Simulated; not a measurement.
Start from `F[B]([ZnH])CCl` and change one atom or group to get `FB(Cl)CCl`.

PBE0-D4/def2-TZVP geometries, multiplicity 1. Each molecule was computed in one conformer, which needn't be the lowest.

Scalar relativity is left out up to krypton.

| property | `F[B]([ZnH])CCl` |
| --- | --- |
| HOMO energy (B3LYP/def2-TZVPP) / eV | -6.94 |
| size of the dipole moment (B3LYP/def2-TZVPP) / D | 1.76 |
| size of the dipole moment (PBE/def2-TZVPP) / D | 1.71 |
| HOMO energy (PBE0/def2-TZVPP) / eV | -7.11 |
| HOMO–LUMO gap (ωB97M-V/def2-TZVPP) / eV | 9.28 |
| HOMO–LUMO gap (B3LYP/def2-TZVPP) / eV | 4.96 |

**Question.** What does the change do to each property? (Best estimate.)

**Answer.** Computed: 
```
                                        property  `FB(Cl)CCl`  shift
             HOMO energy (B3LYP/def2-TZVPP) / eV        -8.39  -1.45
size of the dipole moment (B3LYP/def2-TZVPP) / D         1.78   0.02
  size of the dipole moment (PBE/def2-TZVPP) / D         1.68  -0.03
              HOMO energy (PBE0/def2-TZVPP) / eV        -8.64  -1.53
         HOMO–LUMO gap (ωB97M-V/def2-TZVPP) / eV        11.66   2.38
           HOMO–LUMO gap (B3LYP/def2-TZVPP) / eV         6.82   1.86
```

With PBE0 the HOMO falls by 1.53 eV and the LUMO rises by 0.41 eV, so the gap widens by about 1.94 eV. PBE moves the HOMO by -1.27 eV and ωB97M-V by -1.64 eV. Dipoles are sizes alone; their direction can turn.

B3LYP here is the variant with VWN-RPA as its local correlation; programs differ in this.

Positive LUMOs are unbound, so they and the gaps depend on the basis.

Wall times of runs on species here (7 to 8 atoms): PBE0-D4/def2-TZVPP single point (2 runs), 3.6 to 8.1 s each on 2 to 4 threads; B97M-V/def2-TZVPP single point, 13 s on 2 threads; wB97M-V/def2-TZVPP single point (2 runs), 14 to 18 s each on 2 to 4 threads; PBE0-D4/def2-TZVP relaxation (2 runs), 32 to 40 s each on 2 to 4 threads; PBE0-D4/def2-TZVP vibrational analysis, 2.5 min on 2 threads. The processor was Arm Neoverse V1. The hosts were shared with other jobs. The program was a development build.
